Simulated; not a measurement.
Values are calculated unless marked as measured or tabulated.
Task: The mean radii <r> (bohr) of the occupied orbitals of an atom or ion are listed with their occupations. Level of theory: Dirac Kohn-Sham, Slater X-alpha with alpha = 0.763, spin-unpolarised, spherical densities, point nucleus (a radial shooting solver on a logarithmic mesh with Libxc functionals).

| orbital | occ. | <r> |
|---|---|---|
| 1s1/2 | 2 | 0.01197 |
| 2s1/2 | 2 | 0.04934 |
| 2p1/2 | 2 | 0.03945 |
| 2p3/2 | 4 | 0.05086 |
| 3s1/2 | 2 | 0.1291 |
| 3p1/2 | 2 | 0.1207 |
| 3p3/2 | 4 | 0.1411 |
| 3d3/2 | 4 | 0.1210 |
| 3d5/2 | 6 | 0.1268 |
| 4s1/2 | 2 | 0.2785 |
| 4p1/2 | 2 | 0.2755 |
| 4p3/2 | 4 | 0.3144 |
| 4d3/2 | 4 | 0.3078 |
| 4d5/2 | 6 | 0.3189 |
| 4f5/2 | 6 | 0.3013 |
| 4f7/2 | 8 | 0.3066 |
| 5s1/2 | 2 | 0.5652 |
| 5p1/2 | 2 | 0.5822 |
| 5p3/2 | 4 | 0.6642 |
| 5d3/2 | 4 | 0.7256 |
| 5d5/2 | 6 | 0.7536 |
| 6s1/2 | 2 | 1.249 |
| 6p1/2 | 2 | 1.396 |
| 6p3/2 | 4 | 1.690 |
| 5f5/2 | 6 | 1.089 |
| 5f7/2 | 6 | 1.137 |
| 7s1/2 | 2 | 3.798 |

Name the element and its charge. Open shells, if any, fill j = l - 1/2 first.

Result: Z = 100, fermium, charge 0: Fm in [Rn] 5f12 7s2. The 1s radius gives Z: for a bare nucleus <r> = (2 gamma + 1)/(2Z) with gamma = sqrt(1 - (Z/c)^2), 0.01184 bohr for Z = 100, and screening makes it slightly larger (0.01197 here). The occupations add up to 100, and the charge is Z minus that.

Time and hardware: the run behind this took 0.21 s of wall time on one thread (processor not recorded).
